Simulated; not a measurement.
Spin states of B2H2 (B=B). Each multiplicity (1, 3) was relaxed separately from this start (or a copy with other small noise):

```xyz
4

B     -0.7443     0.2410    -0.2614
B      0.7307     0.1952     0.2608
H     -1.7806    -0.2323    -0.6773
H      1.7942    -0.2040     0.6778
```

Charge 0. Energies are electronic, without zero-point terms. Only these multiplicities were tried. The multiplicity alone is fixed; the spatial state is the one that the search reached.

Results with PBE0/def2-TZVP (unrestricted):

| state | ΔE (kcal/mol) | <S²> | point group | bonding | Hessian |
|---|---|---|---|---|---|
| broken-symmetry M_S = 0 state | 5.9 | 1.01 | D∞h | same bonds | minimum |
| triplet | 0.0 | 2.01 | D∞h | same bonds | minimum |

- broken-symmetry M_S = 0 state: Distances (Å): B1–B2 1.512, B1–H3 1.177, B2–H4 1.177; angles (°): B2–B1–H3 180.0, B1–B2–H4 180.0.
- triplet: Distances (Å): B1–B2 1.510, B1–H3 1.177, B2–H4 1.177; angles (°): B2–B1–H3 180.0, B1–B2–H4 180.0.

broken-symmetry M_S = 0 state: With <S²> = 1.01, this M_S = 0 solution mixes singlet and triplet and is not a pure singlet.
